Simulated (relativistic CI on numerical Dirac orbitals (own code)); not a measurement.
## What each ingredient does to the levels of Ts14+

Base calculation: Dirac-Coulomb-Breit CI, orbitals from a KLI potential per configuration, QED by a radiative potential, unscaled Slater integrals.

Configuration list (outside the closed core [Xe] 4f14 5d10 5f14 6s2): 6p6.6d3, 6p6.6d2.7s, 6p6.6d2.6f, 6p5.6d4, 6p6.6d2.7p, 6p6.6d.7s.7p, 6p6.6d.6f.7s, 6p6.6d2.5g, 6p6.6d2.6g, 6p6.6d2.7d, 6p6.6d.7s2, 6p6.6f.7s2, 6p6.7s2.7p, 6p6.5g.7s2, 6p6.6g.7s2, 6p6.6d.6f2, 6p6.6f2.7s, 6p6.6f3, 6p6.6f2.7p, 6p6.5g.6f2, 6p6.6f2.6g, 6p6.6d.5g2, 6p6.5g2.7s, 6p6.5g2.6f, 6p6.5g2.7p, 6p6.5g3, 6p6.5g2.6g, 6p6.6d.5g.7s, 6p6.5g.6f.7s, 6p6.5g.7s.7p, 6p6.5g.6g.7s, 6p6.6d.7p2, 6p6.7s.7p2, 6p6.6f.7p2, 6p6.7p3, 6p6.5g.7p2, 6p6.6g.7p2. Double excitations out of closed p, d and f shells are left out; levels of such configurations are missing from the list, as are those of other unlisted configurations, and high levels can miss mixing partners. These lack a partner that the ground configuration has and come out too high: 6p6.6d2.7d.

The lowest level and the first level of each name with at least 55 % of one term (blank where a level has no safe partner in the second run):

| Level | Base (cm⁻¹) | Shift (cm⁻¹) |
| --- | --- | --- |
| 6p6.6d3 4F_3/2 | 0 | 0 |
| 6p6.6d3 4F_5/2 | 56081 | -1115 |
| 6p6.6d3 4P_1/2 | 69238 | +972 |
| 6p6.6d3 4F_7/2 | 123745 | -892 |
| 6p6.6d3 2P_1/2 | 136228 | +2174 |
| 6p6.6d3 2H_11/2 | 142649 | -486 |
| 6p6.6d3 2F_7/2 | 151953 | +1529 |
| 6p6.6d3 2D_3/2 | 172773 | +3613 |
| 6p6.6d2.7s 4F_3/2 | 271433 | -2343 |
| 6p6.6d2.7s 4P_1/2 | 302545 | -994 |
| 6p6.6d2.7s 4F_7/2 | 335932 | -2402 |
| 6p6.6d2.7s 4P_3/2 | 348637 | -1804 |
| 6p6.6d2.7s 2G_9/2 | 354244 | -1944 |
| 6p6.6d2.7s 2G_7/2 | 362950 | -1591 |
| 6p6.6d2.7s 2P_1/2 | 368380 | -2167 |
| 6p6.6d2.7s 4F_9/2 | 409176 | -2040 |
| 6p6.6d2.7s 2F_7/2 | 423398 | -1399 |
| 6p6.6d2.7s 2S_1/2 | 452237 | +1185 |
| 6p6.6d2.7p 4G°_7/2 | 490686 | +1862 |
| 6p6.6d.7s2 2D_3/2 | 571803 | +594 |

At this charge energies of transitions that change n are usually good to better than 1 %, and those within a shell (Δn = 0) to a few per cent. Terms inside the open d or f shell come out 10 to 20 % too wide with unscaled integrals. Levels and lines within the n = 5 or 6 shells can be off by up to 10 % or somewhat more, and those that change n by about 2 %, since core polarisation is missing.

Problem. One thing was changed in a second run, which moved the levels as shown. Which?
A. QED terms removed
B. P86 correlation estimate
C. Breit term removed
D. configuration mixing switched off

Solution. D. Configuration mixing switched off. Without mixing, levels that were pushed by configurations of the same parity and J return to their single-configuration places.

LS names give the leading component of a level, which can be under half, so a name can repeat, a term be missing and a line seem to break the LS rules.

Cost: of two timed runs behind this, the shorter took 8.5 s of wall time and the longer 8.6 s, on one thread of Arm Neoverse N1. The hosts were shared with other jobs, which can slow a run.
